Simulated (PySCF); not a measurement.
Ga(F)(OH)2(OH2) (FGaH4O3), SMILES O.[OH][Ga]([OH])[F] (of its parts, which are bonded in the computed structure), neutral, multiplicity 1.

Geometry: B3LYP-D3(BJ)/def2-SVP. Other conformers were not sampled.

Two levels are set side by side: TDDFT-PBE/def2-SVPD (PySCF) and TDDFT-CAM-B3LYP/def2-SVPD (PySCF). Vertical, same geometry. The lowest singlet is HOMO→LUMO 100 % with PBE and HOMO→LUMO 83 % with the other functional; states are paired by order. Differences are taken from unrounded values.

```tsv
quantity	TDDFT-CAM-B3LYP
lowest singlet excitation (eV)	6.71
lowest triplet excitation (TDA) (eV)	6.31
first bright state (f over 0.05) (eV)	7.01
its oscillator strength	0.09
```

**Question.** What does TDDFT-PBE give, and how far is it from TDDFT-CAM-B3LYP? (The exact figures need the calculation; the answer reports its results.)

**Answer.** 
```tsv
quantity	TDDFT-PBE	TDDFT-PBE minus TDDFT-CAM-B3LYP
lowest singlet excitation (eV)	5.39	-1.32
lowest triplet excitation (TDA) (eV)	5.17	-1.13
first bright state (f over 0.05) (eV)	6.20	-0.81
its oscillator strength	0.07	-0.02
```

Functionals without exact exchange tend to place singlet excitations lower, as here. Differences between two approximate levels are no errors against the true value.

Rough cost on one machine, each run with all the roots and properties that it gave: TDDFT-CAM-B3LYP against TDDFT-PBE about 7 times.
